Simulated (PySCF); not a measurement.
This PySCF input asks for the NMR shieldings of `[SiH2]1[SiH2][Si@@H](OC)[SiH2]S[SiH2]1`, CH$_{12}$OSSi$_{5}$; the geometry comes from GFN2-xTB.

```python
import basis_set_exchange as bse
import numpy as np
from pyscf import gto, dft
from pyscf.prop import nmr

atoms = """
C     3.510843    0.171423    0.014364
O     2.373023   -0.622621    0.103133
Si    1.007619   -0.481384   -0.778017
Si    0.061056    1.659180   -0.621938
Si   -2.272849    1.537941   -0.596071
Si   -3.108572   -0.443200    0.278571
S    -2.151538   -2.146682   -0.650853
Si   -0.153553   -2.232234    0.156825
H     3.992304    0.045069   -0.958021
H     3.255468    1.226831    0.140838
H     4.202591   -0.130440    0.800736
H     1.346752   -0.711202   -2.203696
H     0.524767    2.325964    0.613027
H     0.558082    2.588051   -1.656037
H    -2.873284    2.643489    0.164650
H    -2.787206    1.739357   -1.958407
H    -2.850401   -0.598523    1.713243
H    -4.512695   -0.767214    0.058786
H     0.210024   -3.606254   -0.178200
H    -0.337582   -2.186872    1.612019
"""
names = dict.fromkeys(["C", "O", "Si", "S", "H"], "pcSseg-1")
basis = {el: gto.basis.parse(bse.get_basis(n, elements=[el], fmt="nwchem")) for el, n in names.items()}
mol = gto.M(atom=atoms, basis=basis, charge=0, verbose=0)
mf = dft.RKS(mol, xc="PBE0")
mf.grids.level = 2
mf.grids.alignment = dft.numint.BLKSIZE   # the property module wants whole blocks of grid points
mf.conv_tol = 1e-9
mf.kernel()

calc = nmr.RKS(mf)   # GIAO
C = mf.mo_coeff
Co = C[:, mf.mo_occ > 0]
resp = mf.gen_response(singlet=True, hermi=2)
def vind(x):   # induced exchange potential for any number of trial vectors
    d = np.einsum("pi,xij,qj->xpq", C, 2 * x.reshape(-1, C.shape[1], Co.shape[1]), Co, optimize=True)
    return np.einsum("xpq,pi,qj->xij", resp(d - d.transpose(0, 2, 1)), C, Co, optimize=True).ravel()
mo1, _ = nmr.rhf.solve_mo1(calc, with_cphf=vind)
sigma = calc.kernel(mo1)
for i, s in enumerate(sigma):   # ppm
    w = np.linalg.eigvalsh((s + s.T) / 2)
    print("%2d %-2s iso %8.1f  s11 %8.1f  s22 %8.1f  s33 %8.1f" % (i, mol.atom_pure_symbol(i), w.mean(), *w))
```

Problem. What does it print?

Solution. 
```
 0 C  iso    132.3  s11    105.0  s22    106.3  s33    185.6
 1 O  iso    345.8  s11    285.8  s22    368.1  s33    383.4
 2 Si iso    374.0  s11    288.4  s22    341.4  s33    492.2
 3 Si iso    477.4  s11    449.8  s22    489.6  s33    492.7
 4 Si iso    474.5  s11    455.4  s22    476.3  s33    491.8
 5 Si iso    396.9  s11    347.7  s22    390.8  s33    452.1
 6 S  iso    854.5  s11    795.4  s22    846.3  s33    921.8
 7 Si iso    405.8  s11    366.7  s22    402.1  s33    448.6
 8 H  iso     28.4  s11     24.4  s22     25.5  s33     35.1
 9 H  iso     28.3  s11     23.6  s22     27.4  s33     34.0
10 H  iso     27.9  s11     23.3  s22     25.4  s33     35.1
11 H  iso     26.0  s11     23.1  s22     25.4  s33     29.7
12 H  iso     27.8  s11     24.4  s22     26.1  s33     33.0
13 H  iso     27.8  s11     23.8  s22     25.6  s33     34.2
14 H  iso     28.2  s11     23.9  s22     25.5  s33     35.1
15 H  iso     28.2  s11     24.8  s22     25.7  s33     34.2
16 H  iso     26.7  s11     22.9  s22     25.2  s33     32.0
17 H  iso     26.7  s11     21.9  s22     24.9  s33     33.1
18 H  iso     26.6  s11     22.1  s22     25.1  s33     32.7
19 H  iso     26.7  s11     23.0  s22     25.5  s33     31.5
```

These numbers come from an equivalent density-fitted implementation of the same equations, which agrees with the script to about 0.01 ppm for H and up to a few tenths of a ppm for heavy atoms, so last digits may differ.

Problem. Turn these shieldings into chemical shifts. Scale: ¹³C (σref 186.93), ²⁹Si (σref 349.16), ¹H (σref 31.72) against TMS; H2O for ¹⁷O (σref 336.08); ³³S (σref 503.73) against CS2 (reference shieldings calculated alike).

Solution. Averaging equivalent atoms: C 0: 54.6; O 1: -9.7; Si 2: -24.8; Si 5: -47.7; Si 7: -56.6; Si 4: -125.4; Si 3: -128.2; S 6: -351; H 11: 5.67; H 18: 5.07; H 17: 5.07; H 19: 5.04; H 16: 4.99; H 12: 3.88; H 13: 3.87; H 14: 3.54; H 8/9/10: 3.51; H 15: 3.50 ppm. Experimental scales use liquid or dissolved standards, which lie at an offset from isolated H2O (liquid H2O: subtract about 36 ppm).

Size and cost of the density-fitted run: 238 basis functions, 100 s wall time on 1 thread of an Arm Neoverse N1, shared host; peak memory 1.1 GiB.
